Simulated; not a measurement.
Values are calculated unless marked as measured or tabulated.
Charge is removed step by step from the 6s level of Th2+, starting from [Rn] 5f1 6d1. Level of theory: non-relativistic Kohn-Sham, PBE, spin-unpolarised, spherical densities, point nucleus; relativity is left out, which matters for an element this heavy (a radial shooting solver on a logarithmic mesh with Libxc functionals).

| removed (e) | E - E(0) (eV) | eigenvalue (eV) | E minus straight line (eV) |
|---|---|---|---|
| 0 | 0.000 | -45.412 | 0.000 |
| 0.1 | 4.596 | -46.513 | -0.505 |
| 0.2 | 9.303 | -47.621 | -0.901 |
| 0.3 | 14.121 | -48.737 | -1.184 |
| 0.4 | 19.050 | -49.860 | -1.356 |
| 0.5 | 24.093 | -50.989 | -1.416 |
| 0.6 | 29.248 | -52.125 | -1.362 |
| 0.7 | 34.518 | -53.268 | -1.194 |
| 0.8 | 39.902 | -54.416 | -0.911 |
| 0.9 | 45.402 | -55.571 | -0.513 |
| 1 | 51.017 | -56.732 | 0.000 |

Removing the whole electron costs 51.017 eV by Delta-SCF, against 45.412 eV from minus the eigenvalue at the starting occupation. Slater's transition state (half an electron removed) gives 50.989 eV. Integrating minus the eigenvalue over the occupation (Janak's theorem) gives 51.017 eV. The mean slope of the eigenvalue, de/dn, is 11.3 eV per electron.

Timing: 11 timed runs behind this took 0.15 s of wall time each, on one thread (processor not recorded).
